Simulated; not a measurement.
The numbers below are computed, except where a source is named.
Rn, 86 electrons, occupied as [Rn] (the NIST ground configuration).

Code: a radial shooting solver on a logarithmic mesh with Libxc functionals. Model: scalar-relativistic Kohn-Sham, r2SCAN, spin-polarised, spherical densities, finite nucleus; meta-GGA in the generalised Kohn-Sham scheme; Fermi nuclear charge, rms radius 5.6915 fm.

Energy parts (Ry):
total: -47100.4208
kinetic: 53974.7997
electron-nucleus: -118138.7940
Hartree: 17903.7709
exchange-correlation: -840.1974

Orbitals (lengths in bohr, moments of r in powers of bohr; r(max) is where P^2 peaks):
1s: occ. 2; eigenvalue (Ry) -7252.032; r(max) 0.009126; <1/r> 109.2; <r^4> 2.787e-07; <r^2> 0.0003154
2s: occ. 2; eigenvalue (Ry) -1323.028; r(max) 0.05340; <1/r> 25.72; <r^4> 0.00003937; <r^2> 0.004752
2p: occ. 6; eigenvalue (Ry) -1122.023; r(max) 0.04490; <1/r> 22.18; <r^4> 0.00003380; <r^2> 0.004120
3s: occ. 2; eigenvalue (Ry) -325.4398; r(max) 0.1506; <1/r> 9.532; <r^4> 0.001397; <r^2> 0.03043
3p: occ. 6; eigenvalue (Ry) -268.3740; r(max) 0.1518; <1/r> 8.514; <r^4> 0.001598; <r^2> 0.03194
3d: occ. 10; eigenvalue (Ry) -213.4909; r(max) 0.1240; <1/r> 7.947; <r^4> 0.001231; <r^2> 0.02653
4s: occ. 2; eigenvalue (Ry) -78.15674; r(max) 0.3374; <1/r> 4.121; <r^4> 0.02948; <r^2> 0.1434
4p: occ. 6; eigenvalue (Ry) -59.39793; r(max) 0.3574; <1/r> 3.682; <r^4> 0.03995; <r^2> 0.1650
4d: occ. 10; eigenvalue (Ry) -38.65642; r(max) 0.3621; <1/r> 3.318; <r^4> 0.05221; <r^2> 0.1830
4f: occ. 14; eigenvalue (Ry) -16.09146; r(max) 0.3216; <1/r> 2.949; <r^4> 0.07212; <r^2> 0.1964
5s: occ. 2; eigenvalue (Ry) -15.07166; r(max) 0.7209; <1/r> 1.782; <r^4> 0.6279; <r^2> 0.6650
5p: occ. 6; eigenvalue (Ry) -9.60467; r(max) 0.8008; <1/r> 1.539; <r^4> 1.063; <r^2> 0.8541
5d: occ. 10; eigenvalue (Ry) -3.48018; r(max) 0.9337; <1/r> 1.221; <r^4> 2.836; <r^2> 1.329
6s: occ. 2; eigenvalue (Ry) -1.65534; r(max) 1.655; <1/r> 0.6905; <r^4> 24.09; <r^2> 3.986
6p: occ. 6; eigenvalue (Ry) -0.59141; r(max) 2.062; <1/r> 0.5177; <r^4> 79.10; <r^2> 6.959

The highest occupied level is 6p at -8.047 eV. The density falls to 0.001 e/bohr^3 at r = 4.55 bohr. Summed over all electrons, <r^2> = 75.88 bohr^2, which gives a Langevin (diamagnetic) susceptibility term of -60.1 x 10^-6 cm^3/mol. For comparison, the ionisation energy in NIST's Atomic Spectra Database is 10.749 eV (measured). In exact Kohn-Sham theory the highest level is minus the ionisation energy, but local and semilocal functionals leave it too shallow, through self-interaction and a potential that decays too fast; potentials with the right tail come closer. The electron density at the nucleus is 4.092e+06 e/bohr^3 (large components only).

Beside tabulated values, note that scalar-relativistic runs lack spin-orbit coupling.

Timing: the calculation behind this took 4.1 s of wall time on one thread (processor not recorded).
